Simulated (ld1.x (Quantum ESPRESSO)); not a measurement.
cobalt (Co): excitation energies, all-electron against PAW

```
Element                 : cobalt
Generator               : ld1.x (Quantum ESPRESSO) 7.5
Type                    : PAW
Functional              : LDA (PZ)
Relativity              : scalar-relativistic
Frozen core             : [Ar]
Valence charge          : 9
Reference configuration : 3d7 4s2 4p0
Partial waves           : 4s (bound): rcut 1.95, rcutus 2.70 bohr; 4s channel at 2.35 Ry: rcut 1.95, rcutus 2.70 bohr; 4p (bound, empty): rcut 3.15, rcutus 3.50 bohr; 4p channel at 1.55 Ry: rcut 3.15, rcutus 3.50 bohr; 3d (bound): rcut 1.05, rcutus 1.25 bohr; 3d channel at 0.2 Ry: rcut 1.05, rcutus 1.25 bohr
Local potential         : all-electron potential smoothed inside 1.40 bohr (lloc = -1)
Core correction         : Bessel-smoothed model core inside 1.25 bohr
Augmentation charge     : PSQ, radius 1.05 bohr
```

Energies are relative to the spin-unpolarised reference configuration 3d7 4s2 4p0; without spin polarisation the order of configurations can differ from experiment. Not all tests gave a result: test run stopped at test 6 of 9 (negative rho), 1 before it not solved. Left out of the table: 3d7 4s1 4p0 (pseudo-atom not self-consistent, printed error +688 meV).

Its overlap operator is not positive definite in a basis up to 400 Ry (lowest eigenvalue p -1.21), so the file is unfit for use: the generalised eigenproblem breaks down once the basis is large enough, and its test numbers describe a broken file.

```csv
valence configuration,charge,ΔE all-electron (eV),error AE − PS (meV)
3d7 4s0 4p0,+2,26.380,-8.9
3d6 4s0 4p0,+3,62.569,-244
3d7 4s0 4p1,+1,14.748,-4.3
3d5 4s0 4p0,+4,118.220,-1386
```

Levels in the configuration 3d5 4s0 4p0:

```json
{"level": "3d", "all-electron (eV)": "-66.248", "pseudo (eV)": "-68.063"}
```

Note: ghost state, extra bound levels that the all-electron valence spectrum of the same l lacks: s at -10.0 eV (p not tested). A true bound ghost makes a file unfit for plane-wave use.

Time and hardware: the calculation behind this took 2.5 s of wall time on one thread (processor not recorded).
